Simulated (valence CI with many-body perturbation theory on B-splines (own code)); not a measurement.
# Ac⁸³⁺: one-electron terms

Computed by valence CI with perturbative core correlation (CI+MBPT): four valence electrons over a frozen Dirac-Fock core [He], radial functions for each j: 11 s, 11 p, 10 d, 8 f, 5 g, 2 h, with the one-electron correlation potential Σ1 (screened to all orders), the two-electron term Σ2, the three-electron term Σ3, Breit, model QED; selected single and double excitations, second order for the rest, scaled by the run's own slope (own B-spline code, finite nucleus).

No measured spectrum was set against this ion. As an estimate, large intervals hold to a few tenths of a per cent, small ones and those within an open d or f shell to about a per cent. Among the levels kept, up to 1000 cm⁻¹ of a level comes from second order outside the variational space, and about a tenth of that is noise between levels of different J, which matters for small intervals.

These are the spectroscopic orbitals of the CI (the correlating ones are not listed), shaped by the core and the other valence electrons. h is the expectation value of the core's Dirac-Fock operator, without the valence repulsion; Σ1 is computed up to l = 3 at one energy for each symmetry, that of its lowest orbital but kept below the first core excitation, so for empty shells it is not the orbital's own correlation shift; Breit and QED include the response of the core.

```
Orbital  h (hartree)  Σ1 (cm⁻¹)  Breit (cm⁻¹)  QED (cm⁻¹)  ⟨r⟩ (bohr)
  2s1/2      -1115.7      -1882        242717      324888     0.05772
  3s1/2      -478.15       -496         65932       92807      0.1374
  4s1/2      -262.09       -197         25606       37611      0.2532
  5s1/2      -164.78      -97.3         12656       18748      0.4046
  6s1/2      -112.99      -55.0          7151       10642      0.5917
  7s1/2      -82.224      -34.1          4428        6608      0.8144
  2p1/2      -1105.7      -5824        494389       36132     0.04670
  3p1/2       -475.4      -1384        127611        7717      0.1271
  4p1/2      -260.98       -537         48809        2971      0.2434
  5p1/2      -164.23       -263         23980        1454      0.3954
  6p1/2      -112.67       -148         13511         819      0.5831
  7p1/2      -82.031      -91.4          8353         506      0.8063
  2p3/2      -973.41      -2572        132352       54265     0.05579
  3p3/2      -435.97       -625         38134       14429      0.1402
  4p3/2      -244.54       -246         20720        5851      0.2609
  5p3/2      -155.91       -122         10453        2934      0.4173
  6p3/2      -107.91      -69.3          5988        1676      0.6095
  7p3/2      -79.051      -43.1          3747        1047      0.8370
  3d3/2      -435.13       -277          4333         121      0.1176
  4d3/2      -244.19       -123          2407         322      0.2387
  5d3/2      -155.73      -64.1          1127         219      0.3956
  6d3/2       -107.8      -37.4           682         142      0.5882
  7d3/2      -78.985      -23.6           440        94.8      0.8162
  3d5/2      -425.02       -211          1341        4327      0.1218
  4d5/2      -239.88      -92.5           751        2063      0.2439
  5d5/2      -153.53      -48.1           348        1104      0.4019
  6d5/2      -106.53      -28.0           212         652      0.5956
  7d5/2      -78.183      -17.7           137         416      0.8247
  4f5/2       -239.8      -20.2          24.7        -487      0.2091
  5f5/2      -153.49      -11.6          20.6        -231      0.3673
  6f5/2       -106.5       -7.1          11.9        -127      0.5612
  7f5/2       -78.17       -4.6           8.4       -77.6      0.7907
  4f7/2      -237.76      -18.1           7.6         477      0.2119
  5f7/2      -152.44      -10.3           6.3         264      0.3704
  6f7/2       -105.9       -6.3           3.4         159      0.5649
  7f7/2      -77.787       -4.1           2.4         102      0.7949
  5g7/2      -152.43                      0.1        -163      0.3230
  6g7/2      -105.89                      0.1       -94.2      0.5175
  7g7/2      -77.783                      0.1       -59.2      0.7477
  5g9/2      -151.81                      0.0         131      0.3251
  6g9/2      -105.53                      0.0        76.5      0.5199
  7g9/2      -77.557                      0.0        48.6      0.7503
  6h9/2      -105.53                                           0.4603
 6h11/2      -105.29                                           0.4620
```

Among the shells of the start configuration 2s2 2p2, Σ1 is largest in size for 2p1/2, where it is 0.0024 % of h.

Lowest root of each symmetry, sizes in configuration state functions:

```csv
J,Parity,Roots,Reference,Variational,Second order,Change by selected CI (cm⁻¹),Change by second order (cm⁻¹)
0,even,16,54,25976,27414,-37433,0
1,even,27,124,31998,130244,-28866,-131
2,even,29,147,31999,228019,-30063,-295
3,even,16,118,31999,233312,-24341,-311
4,even,6,77,31997,143140,-23770,-138
5,even,2,42,20532,60951,-21038,-13
0,odd,12,51,22271,23253,-31590,-1
1,odd,28,132,31999,130405,-38455,-131
2,odd,27,153,31997,227822,-32414,-267
3,odd,15,128,31998,258788,-26129,-343
4,odd,5,87,31986,103148,-21053,-55
5,odd,1,48,9977,50307,-37062,-6
```

Run time: the run behind this took 88 s on one thread of Arm Neoverse V2. The host was shared, so the time is rough.
